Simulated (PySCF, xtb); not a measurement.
CH10N2Si3, SMILES [Si@@H]1(C)[SiH2][Si@H](N)N1.

GFN2-xTB (xtb) at its own geometry gives an orbital gap of 3.69 eV and a dipole moment of 1.55 D.

The structure is a stationary point at PBE0-D3(BJ)/def2-SVP. The structure was generated by enumeration; whether it is a known compound was not checked. Other conformers were not sampled.

### Question
What does r2SCAN/def2-TZVP in PySCF give? (An estimate is asked for; the answer gives what the named calculation found.)

### Answer
gap 4.93 eV (levels -5.65 and -0.72 eV), dipole 1.81 D.
